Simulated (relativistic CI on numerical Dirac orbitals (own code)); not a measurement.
## Level scheme of Md¹²⁺

Computed by Dirac-Coulomb-Breit CI, separate exchange-only KLI orbitals for each configuration, model QED, unscaled Slater integrals (own radial code, finite nucleus).

Configurations in the expansion (outside the closed core [Xe] 4f14 5d10): 5f7 6s2 6p2, 5f9 6s2, 5f9 6s 6p, 5f8 6s2 7s. The list is cut by size and lacks configurations that can hold low levels.

```csv
No.,Configuration,Term,J,E (cm⁻¹),%,Landé g,Lifetime (s)
1,5f7(8S°) 6p2(3P),10P°,7/2,0.0,25,1.890,
2,5f7 6s2 6p2,4H°,7/2,25866.4,11,1.191,3.25e-03
3,5f7(6D°) 6p2(1S),6D°,5/2,37087.0,17,1.546,1.61e-03
4,5f7(6I°) 6p2(1S),6I°,7/2,39713.1,22,1.005,2.97e-03
5,5f7(6I°) 6p2(1S),6I°,9/2,40363.9,17,1.088,6.57e-03
6,5f7(6P°) 6p2(1S),6P°,3/2,43888.0,26,2.064,6.60e-02
7,5f7(6I°) 6p2(1S),6I°,17/2,45439.6,27,1.204,
8,5f7(6I°) 6p2(1S),6I°,11/2,47096.7,19,1.084,6.65e-02
9,5f7(6I°) 6p2(1S),6I°,13/2,49548.7,18,1.142,1.13e+00
10,5f7(6I°) 6p2(1S),6I°,9/2,50234.6,12,1.218,6.22e-03
11,5f7(6I°) 6p2(1S),6I°,15/2,51124.3,23,1.201,1.43e-01
12,5f7(4D°) 6p2(1S),4D°,7/2,53884.7,14,1.374,2.25e-03
13,5f7(4G°) 6p2(1S),4G°,5/2,56823.3,14,0.999,2.17e-03
14,5f7(6G°) 6p2(1S),6G°,11/2,59796.6,15,1.270,2.34e-02
15,5f7(6I°) 6p2(1S),6I°,7/2,60170.4,12,1.066,1.65e-03
16,5f7(4F°) 6p2(1S),4F°,9/2,61703.0,13,1.256,6.46e-03
17,5f7 6s2 6p2,6D°,5/2,61885.9,14,1.533,1.73e-03
18,5f7(6D°) 6p2(1S),6D°,1/2,62699.5,44,3.084,3.52e-03
19,5f7(6G°) 6p2(1S),6G°,3/2,63256.0,27,0.577,4.23e-03
20,5f7(6D°) 6p2(1S),6D°,3/2,63869.0,20,1.848,3.56e-03
21,5f7(4N°) 6p2(1S),4N°,17/2,64230.9,21,1.020,4.78e-03
22,5f7(4H°) 6p2(1S),4H°,13/2,66015.3,14,1.158,1.61e-02
23,5f7(4G°) 6p2(1S),4G°,11/2,66704.0,15,1.138,4.93e-03
24,5f7(6G°) 6p2(1S),6G°,13/2,67969.7,16,1.203,7.81e-03
25,5f7(4G°) 6p2(1S),4G°,7/2,69460.7,14,1.073,5.43e-03
26,5f7(4D°) 6p2(3P),6F°,1/2,70243.1,39,-0.283,9.92e-03
27,5f7(4G°) 6p2(1S),4G°,9/2,71342.3,10,1.166,2.70e-03
28,5f7(6G°) 6p2(1S),6G°,7/2,73294.4,12,1.188,1.42e-03
29,5f7(4I°) 6p2(1S),4I°,15/2,73782.7,17,1.150,6.13e-03
30,5f7(4N°) 6p2(1S),4N°,19/2,74920.8,18,1.041,8.80e-03
31,5f7(4G°) 6p2(1S),4G°,9/2,75265.0,13,1.065,1.19e-02
32,5f7(4L°) 6p2(1S),4L°,13/2,75429.5,19,1.035,3.67e-03
33,5f7(4G°) 6p2(3P),6H°,5/2,75799.3,18,0.751,3.56e-03
34,5f7(4N°) 6p2(1S),4N°,23/2,77012.2,29,1.077,
35,5f7(4K°) 6p2(1S),4K°,11/2,77553.0,20,1.030,2.46e-03
36,5f7(6F°) 6p2(1S),6F°,5/2,78357.4,15,1.093,5.65e-03
37,5f7(4L°) 6p2(1S),4L°,15/2,78601.2,18,1.038,2.67e-03
38,5f7(4H°) 6p2(1S),4H°,7/2,79398.4,19,1.087,1.11e-03
39,5f7(6F°) 6p2(1S),6F°,3/2,79994.3,20,0.831,4.10e-03
40,5f7(4H°) 6p2(1S),4H°,11/2,80209.4,14,1.134,3.40e-03
41,5f7(4N°) 6p2(1S),4N°,21/2,80429.1,22,1.057,2.42e-01
42,5f7(4H°) 6p2(1S),4H°,9/2,81074.8,15,1.041,2.24e-03
43,5f7(4P°) 6p2(1S),4P°,3/2,81871.1,13,1.439,1.55e-03
44,5f7(4F°) 6p2(1S),4F°,5/2,82477.6,13,0.995,1.78e-03
45,5f7(6H°) 6p2(1S),6H°,7/2,84046.4,15,1.027,1.87e-03
```

Energies count from the lowest computed level; ° marks odd parity; lifetimes are radiative, by E1, M1, E2, M2 decay to levels of this space only; some are left blank where a channel outside the calculation adds to the decay or the decay crosses a small, uncertain gap. Percentages are summed over parent terms; the parents shown are those of the largest component, closed shells are left out there.

The mean weight of the leading LS term, summed over parents, in these 45 levels is 18 %, and that of the leading jj configuration (from the same eigenvectors) 58 %, so jj coupling describes them better and the LS labels are nominal.

At this charge energies of transitions that change n are usually good to better than 1 %, and those within a shell (Δn = 0) to a few per cent. Terms inside the open d or f shell come out 10 to 20 % too wide with unscaled integrals. Levels and lines within the n = 5 or 6 shells can be off by up to 10 % or somewhat more, and those that change n by about 2 %, since core polarisation is missing.

LS names give the leading component of a level, which can be under half, so a name can repeat, a term be missing and a line seem to break the LS rules.

Timing: the run behind this took 25 s (wall time) on one thread (processor not recorded).
